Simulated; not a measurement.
Program: an electronic-structure code.

The input (input.yaml):

```yaml
crystal:
  lattice:
    - [10.86, 0.0, 0.0]
    - [0.0, 10.86, 0.0]
    - [0.0, 0.0, 10.86]
  atoms:
    - { symbol: Si, position: [0.5021066, 0.00204363, -0.00207585] }
    - { symbol: Si, position: [0.62785032, 0.1279331, 0.12193779] }
    - { symbol: Si, position: [0.87206439, 0.37207045, 0.1218468] }
    - { symbol: Si, position: [0.75197085, 0.00250108, 0.24667068] }
    - { symbol: Si, position: [0.87504539, 0.12497869, 0.37541954] }
    - { symbol: Si, position: [-4.902e-05, 9.215e-05, 0.00032351] }
    - { symbol: Si, position: [0.12582084, 0.12463987, 0.124552] }
    - { symbol: Si, position: [0.2500206, 0.25002254, -0.00041155] }
    - { symbol: Si, position: [0.37416532, 0.37537726, 0.12462279] }
    - { symbol: Si, position: [0.49989008, 0.50010095, 0.00045138] }
    - { symbol: Si, position: [0.62463073, 0.62584976, 0.12459074] }
    - { symbol: Si, position: [0.75000109, 0.75002245, -0.00041137] }
    - { symbol: Si, position: [0.87538392, 0.87425093, 0.12454237] }
    - { symbol: Si, position: [0.25043199, 0.00028278, 0.2500789] }
    - { symbol: Si, position: [0.37678212, 0.12425486, 0.37415243] }
    - { symbol: Si, position: [0.50247656, 0.25198138, 0.24668475] }
    - { symbol: Si, position: [0.62499008, 0.37508103, 0.37539259] }
    - { symbol: Si, position: [0.74805382, 0.49755114, 0.24665266] }
    - { symbol: Si, position: [0.87578576, 0.62320995, 0.37413071] }
    - { symbol: Si, position: [0.50097925, 0.00110539, 0.50085709] }
    - { symbol: Si, position: [0.62620736, 0.12616335, 0.62635119] }
    - { symbol: Si, position: [0.74999562, 0.25002684, 0.49975015] }
    - { symbol: Si, position: [0.87385447, 0.3737932, 0.6263556] }
    - { symbol: Si, position: [0.75047073, 0.00264508, 0.75261763] }
    - { symbol: Si, position: [0.87221403, 0.12793032, 0.88237526], spin: 0.12 }
    - { symbol: Si, position: [-0.0020341, 0.49790075, -0.00207807] }
    - { symbol: Si, position: [0.12425587, 0.62432049, 0.12625458] }
    - { symbol: Si, position: [0.24991038, 0.75007712, -0.00148251] }
    - { symbol: Si, position: [0.37570727, 0.87577296, 0.12623501] }
    - { symbol: Si, position: [-0.00249395, 0.24801901, 0.24663707] }
    - { symbol: Si, position: [0.12305474, 0.37589269, 0.37412132] }
    - { symbol: Si, position: [0.24953193, 0.49978463, 0.25010219] }
    - { symbol: Si, position: [0.37506676, 0.62492964, 0.37539934] }
    - { symbol: Si, position: [0.5002124, 0.7504508, 0.25006377] }
    - { symbol: Si, position: [0.62406436, 0.87692744, 0.37410468] }
    - { symbol: Si, position: [-5.439e-05, 3.143e-05, 0.50043121] }
    - { symbol: Si, position: [0.12436515, 0.12472415, 0.62593253] }
    - { symbol: Si, position: [0.24995579, 0.25004557, 0.4986003] }
    - { symbol: Si, position: [0.37562634, 0.37531195, 0.62597694] }
    - { symbol: Si, position: [0.50008542, 0.49995164, 0.5004779] }
    - { symbol: Si, position: [0.62477089, 0.62435698, 0.62600896] }
    - { symbol: Si, position: [0.74996969, 0.7500618, 0.49860108] }
    - { symbol: Si, position: [0.87524379, 0.8756629, 0.62600191] }
    - { symbol: Si, position: [0.25012806, 0.00013229, 0.74944599] }
    - { symbol: Si, position: [0.37502493, 0.12550572, 0.87450121] }
    - { symbol: Si, position: [0.50251693, 0.2503072, 0.75253512] }
    - { symbol: Si, position: [0.62722886, 0.37266777, 0.881965], spin: 0.12 }
    - { symbol: Si, position: [0.74968503, 0.49738927, 0.75261042] }
    - { symbol: Si, position: [0.87444979, 0.62497549, 0.8745096] }
    - { symbol: Si, position: [-0.00026464, 0.74960776, 0.25006642] }
    - { symbol: Si, position: [0.12493772, 0.87506538, 0.37535623] }
    - { symbol: Si, position: [-0.00107213, 0.49902717, 0.50086882] }
    - { symbol: Si, position: [0.12501309, 0.62501522, 0.62474859] }
    - { symbol: Si, position: [0.25003888, 0.75001135, 0.49947712] }
    - { symbol: Si, position: [0.37499667, 0.87502573, 0.62478917] }
    - { symbol: Si, position: [-0.00253701, 0.24955097, 0.75254783] }
    - { symbol: Si, position: [0.12498304, 0.37442014, 0.87444379] }
    - { symbol: Si, position: [0.24987208, 0.49990492, 0.74947297] }
    - { symbol: Si, position: [0.37516144, 0.62489769, 0.87390819] }
    - { symbol: Si, position: [0.50016221, 0.75015899, 0.74943362] }
    - { symbol: Si, position: [0.62562339, 0.87505319, 0.87443429] }
    - { symbol: Si, position: [-0.00016067, 0.74983554, 0.74942211] }
    - { symbol: Si, position: [0.12465888, 0.87528138, 0.87386371] }
magnetization:
  spin_polarized: true
total_charge: 1
basis:
  ecutwfc: 420.0
kpoints:
  mp_grid: { grid: [1, 1, 1] }
hamiltonian:
  xc: pbe
  pseudopotentials: { kind: paw, paw: { folder: soft_1 } }
scf:
  occupations: { method: gaussian, width: 0.02 }
  lower_state_search: "off"
  max_iter: 54
neb:
  images: 3
  f_tol: 0.05
  max_iterations: 8
  order_check: false
  spring: 0.1
  optimiser: fire
  final_atoms:
    - { symbol: Si, position_ang: [0.50266549, 0.00266549, 0.00652806] }
    - { symbol: Si, position_ang: [0.74721561, 0.24721561, 0.00278439] }
    - { symbol: Si, position_ang: [0.87433617, 0.37433617, 0.12408855] }
    - { symbol: Si, position_ang: [0.74347194, 0.00266549, 0.24733451] }
    - { symbol: Si, position_ang: [0.87190662, 0.12624793, 0.37159813] }
    - { symbol: Si, position_ang: [-0.0006093, 0.00114547, 0.00023259] }
    - { symbol: Si, position_ang: [0.12512716, 0.12520089, 0.12479911] }
    - { symbol: Si, position_ang: [0.24992052, 0.25013707, -0.00013707] }
    - { symbol: Si, position_ang: [0.37840187, 0.37190662, 0.12375207] }
    - { symbol: Si, position_ang: [0.50114547, 0.4993907, 0.00023259] }
    - { symbol: Si, position_ang: [0.62520089, 0.62512716, 0.12479911] }
    - { symbol: Si, position_ang: [0.75013707, 0.74992052, -0.00013707] }
    - { symbol: Si, position_ang: [0.87190662, 0.87840187, 0.12375207] }
    - { symbol: Si, position_ang: [0.24840092, -0.00041854, 0.25041854] }
    - { symbol: Si, position_ang: [0.37654673, 0.12265739, 0.37345327] }
    - { symbol: Si, position_ang: [0.50266549, 0.24347194, 0.24733451] }
    - { symbol: Si, position_ang: [0.62624793, 0.37190662, 0.37159813] }
    - { symbol: Si, position_ang: [0.74976741, 0.4993907, 0.24885453] }
    - { symbol: Si, position_ang: [0.87455154, 0.62441274, 0.37442091] }
    - { symbol: Si, position_ang: [0.49958146, -0.00041854, 0.50159908] }
    - { symbol: Si, position_ang: [0.62520089, 0.12520089, 0.62487284] }
    - { symbol: Si, position_ang: [0.75013707, 0.25013707, 0.50007948] }
    - { symbol: Si, position_ang: [0.87534585, 0.37534585, 0.62505814] }
    - { symbol: Si, position_ang: [0.74976741, 0.00114547, 0.7506093] }
    - { symbol: Si, position_ang: [0.87433617, 0.12591145, 0.87566383] }
    - { symbol: Si, position_ang: [1.96e-06, 0.50000196, -0.00036849] }
    - { symbol: Si, position_ang: [0.12613434, 0.62613434, 0.1240382] }
    - { symbol: Si, position_ang: [0.25124953, 0.75124953, -0.00116454] }
    - { symbol: Si, position_ang: [0.37654673, 0.87654673, 0.12734261] }
    - { symbol: Si, position_ang: [-0.0006093, 0.24976741, 0.24885453] }
    - { symbol: Si, position_ang: [0.12441274, 0.37455154, 0.37442091] }
    - { symbol: Si, position_ang: [0.25056122, 0.49825249, 0.2507627] }
    - { symbol: Si, position_ang: [0.37485926, 0.62374262, 0.37514074] }
    - { symbol: Si, position_ang: [0.49958146, 0.74840092, 0.25041854] }
    - { symbol: Si, position_ang: [0.62265739, 0.87654673, 0.37345327] }
    - { symbol: Si, position_ang: [-0.00174751, -0.0007627, 0.49943878] }
    - { symbol: Si, position_ang: [0.12613434, 0.1259618, 0.62386566] }
    - { symbol: Si, position_ang: [0.25124953, 0.25116454, 0.49875047] }
    - { symbol: Si, position_ang: [0.37557909, 0.37455154, 0.62558726] }
    - { symbol: Si, position_ang: [0.4992373, 0.49825249, 0.49943878] }
    - { symbol: Si, position_ang: [0.6259618, 0.62613434, 0.62386566] }
    - { symbol: Si, position_ang: [0.75116454, 0.75124953, 0.49875047] }
    - { symbol: Si, position_ang: [0.87455154, 0.87557909, 0.62558726] }
    - { symbol: Si, position_ang: [0.25056122, -0.0007627, 0.75174751] }
    - { symbol: Si, position_ang: [0.37840187, 0.12624793, 0.87809338] }
    - { symbol: Si, position_ang: [0.50114547, 0.24976741, 0.7506093] }
    - { symbol: Si, position_ang: [0.62591145, 0.37433617, 0.87566383] }
    - { symbol: Si, position_ang: [0.75036849, 0.50000196, 0.74999804] }
    - { symbol: Si, position_ang: [0.87534585, 0.62494186, 0.87465415] }
    - { symbol: Si, position_ang: [-0.00174751, 0.75056122, 0.2507627] }
    - { symbol: Si, position_ang: [0.12374262, 0.87485926, 0.37514074] }
    - { symbol: Si, position_ang: [1.703e-05, 0.50001703, 0.50024978] }
    - { symbol: Si, position_ang: [0.12537968, 0.62537968, 0.62462032] }
    - { symbol: Si, position_ang: [0.24992546, 0.74992546, 0.50007454] }
    - { symbol: Si, position_ang: [0.37485926, 0.87485926, 0.62625738] }
    - { symbol: Si, position_ang: [1.96e-06, 0.25036849, 0.74999804] }
    - { symbol: Si, position_ang: [0.12494186, 0.37534585, 0.87465415] }
    - { symbol: Si, position_ang: [0.24975022, 0.50001703, 0.74998297] }
    - { symbol: Si, position_ang: [0.37557909, 0.62441274, 0.87544846] }
    - { symbol: Si, position_ang: [0.4992373, 0.75056122, 0.75174751] }
    - { symbol: Si, position_ang: [0.62624793, 0.87840187, 0.87809338] }
    - { symbol: Si, position_ang: [1.703e-05, 0.74975022, 0.74998297] }
    - { symbol: Si, position_ang: [0.12441274, 0.87557909, 0.87544846] }
```

Command:

```bash
$ dft run input.yaml --threads 4 --pin off --max-ram 10240MiB --backend cpu --events-out ev --progress --plain --runs-dir out
```

Question: What does the program answer?

Answer: The program refused the input.

```
Error: 63 input errors — fix all and re-run
  1. invalid value for `neb.final_atoms`: atom 0 takes position alone, and under basis.gaussian position_ang alone
  2. invalid value for `neb.final_atoms`: atom 1 takes position alone, and under basis.gaussian position_ang alone
  3. invalid value for `neb.final_atoms`: atom 2 takes position alone, and under basis.gaussian position_ang alone
  4. invalid value for `neb.final_atoms`: atom 3 takes position alone, and under basis.gaussian position_ang alone
  5. invalid value for `neb.final_atoms`: atom 4 takes position alone, and under basis.gaussian position_ang alone
  6. invalid value for `neb.final_atoms`: atom 5 takes position alone, and under basis.gaussian position_ang alone
  7. invalid value for `neb.final_atoms`: atom 6 takes position alone, and under basis.gaussian position_ang alone
[...]
 61. invalid value for `neb.final_atoms`: atom 60 takes position alone, and under basis.gaussian position_ang alone
 62. invalid value for `neb.final_atoms`: atom 61 takes position alone, and under basis.gaussian position_ang alone
 63. invalid value for `neb.final_atoms`: atom 62 takes position alone, and under basis.gaussian position_ang alone
```

Cost: the PBE path search behind this (63 atoms in its input) lasted 0.02 s of wall time on 4 threads of Arm Neoverse V2. The host was shared, so the time is rough. The program was a development build.
